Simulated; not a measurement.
CCl₃ (SMILES Cl[C](Cl)Cl), doublet, at a GFN2-xTB geometry. Base run: MP2/6-311G**.

Input for the program:
Input:
```yaml
crystal:
  periodic: [false, false, false]
  atoms:
    - {symbol: Cl, position_ang: [-1.09131768, -1.27170277, 0.02712071]}
    - {symbol: C, position_ang: [0.00539435, 0.01040993, 0.30391846]}
    - {symbol: Cl, position_ang: [1.64601907, -0.31080857, -0.05437815]}
    - {symbol: Cl, position_ang: [-0.55660528, 1.57883724, -0.08000789]}
basis:
  gaussian:
    orbitals: 6-311G__.json
magnetization: {spin_polarized: true, initial_magnetization: 1}
correlation: {method: mp2}
```
The basis file holds 6-311G** in the JSON format of the Basis Set Exchange.

Variants of this job, named by their change:

```json
[
 {"change": "base", "ΔE vs base (kcal/mol)": "0.000", "SCF-reference <S^2>": "0.765"},
 {"change": "charge = 1; multiplicity = 3", "ΔE vs base (kcal/mol)": "276.8", "SCF-reference <S^2>": "2.021"},
 {"change": "charge = -1; multiplicity = 1", "ΔE vs base (kcal/mol)": "-8.04", "SCF-reference <S^2>": "0.000"},
 {"change": "charge = 2; multiplicity = 2", "ΔE vs base (kcal/mol)": "615.9", "SCF-reference <S^2>": "0.760"},
 {"change": "charge = 1; multiplicity = 1", "ΔE vs base (kcal/mol)": "195.3", "SCF-reference <S^2>": "0.000"},
 {"change": "charge = 0; multiplicity = 4", "ΔE vs base (kcal/mol)": "165.0", "SCF-reference <S^2>": "3.769"},
 {"change": "charge = 0; multiplicity = 6", "ΔE vs base (kcal/mol)": "355.9", "SCF-reference <S^2>": "8.780"}
]
```

All states are at the same geometry, so the differences are vertical. Another spin state of an ion may lie lower. Anions depend strongly on diffuse functions, and one that lies above the neutral species isn't bound at this level. A row whose <S^2> is well above S(S+1) is a mixture of spin states.
